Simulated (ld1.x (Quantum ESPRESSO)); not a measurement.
**Building the PAW potential for Bi (LDA (PZ), scalar-relativistic).**

ld1.x (Quantum ESPRESSO) 7.5 was run on this input:

```
&input
   title='Bi', zed=83., rel=1, dft='PZ', iswitch=3,
   config='[Xe] 4f14 5d10 6s2 6p1',
   nld=3, rlderiv=2.35, eminld=-5.0, emaxld=5.0, deld=0.02
 /
 &inputp
   pseudotype=3, lpaw=.true., tm=.true., lloc=-1, rcloc=0.90,
   nlcc=.true., new_core_ps=.true., rcore=1.05,
   which_augfun='BESSEL', rmatch_augfun=1.10,
   file_pseudopw='Bi.UPF', file_wfcaegen='ae.wfc', file_wfcncgen='nc.wfc', file_beta='beta', file_chi='chi', file_wfcusgen='us.wfc'
 /
6
6S  1  0   2.00   0.00  1.55  1.65  0.0
6S  1  0   0.00   2.70  1.55  1.65  0.0
6P  2  1   1.00   0.00  1.85  2.15  0.0
6P  2  1   0.00  -0.95  1.85  2.15  0.0
5D  3  2  10.00   0.00  1.05  1.20  0.0
5D  3  2   0.00  -2.25  1.05  1.20  0.0
 &test
   configts(1)='5d10 6s2 6p1'
 /
```

Command:

```bash
ld1.x < Bi.in > Bi.out
```

The program printed (shortened: banner, matrices, multipoles, cross overlaps and the repeated all-electron block are left out):

```
[... start of the log left out ...]
     s(4D/4D) =  1.000000  <r> =   0.4227  <r2> =    0.2061  r(max) =   0.3795
     s(4F/4F) =  1.000000  <r> =   0.4410  <r2> =    0.2322  r(max) =   0.3434
     s(5D/5D) =  1.000000  <r> =   1.2271  <r2> =    1.7386  r(max) =   1.0316
     s(6S/6S) =  1.000000  <r> =   2.0642  <r2> =    4.7748  r(max) =   1.8334
     s(6P/6P) =  1.000000  <r> =   2.6032  <r2> =    7.6184  r(max) =   2.2675

     ------------------------ End of All-electron run ------------------------

     --------------------- Generating PAW atomic setup --------------------

      Generating local potential from pseudized AE potential:
      Matching radius rcloc =   0.9000

      Local pseudo, rcloc= 0.910 Estimated cut-off energy=    29.65 Ry

      Computing core charge for nlcc:

       r > 1.06 : true rho core
      Core charge pseudized with two Bessel functions
      Integrated core pseudo-charge :  17.61
      Wfc-us  6S rcutus= 1.659  Estimated cut-off energy=    15.22 Ry
      Wfc-us  6S rcutus= 1.659  Estimated cut-off energy=    22.04 Ry
      Wfc-us  6P rcutus= 2.130  Estimated cut-off energy=    16.17 Ry
      Wfc-us  6P rcutus= 2.130  Estimated cut-off energy=    16.80 Ry
      Wfc-us  5D rcutus= 1.199  Estimated cut-off energy=    79.12 Ry
      Wfc-us  5D rcutus= 1.199  Estimated cut-off energy=    81.43 Ry

     Required augmentation: BESSEL   radius:    1.100000
     Suggested rho cutoff for augmentation:  80.29 Ry

 %%%%%%%%%%%%%%%%%%%%%%%%%%%%%%%%%%%%%%%%%%%%%%%%%%%%%%%%%%%%%%%%%%%%%%%%%%%%%%
     Error in routine new_paw_hamiltonian (1):
     negative rho
 %%%%%%%%%%%%%%%%%%%%%%%%%%%%%%%%%%%%%%%%%%%%%%%%%%%%%%%%%%%%%%%%%%%%%%%%%%%%%%

     stopping ...
```

The run stopped because the spherical valence density built from the smooth waves and the augmentation charge turned negative at some radius.

The run took about 0.14 s on one core of a shared server CPU.
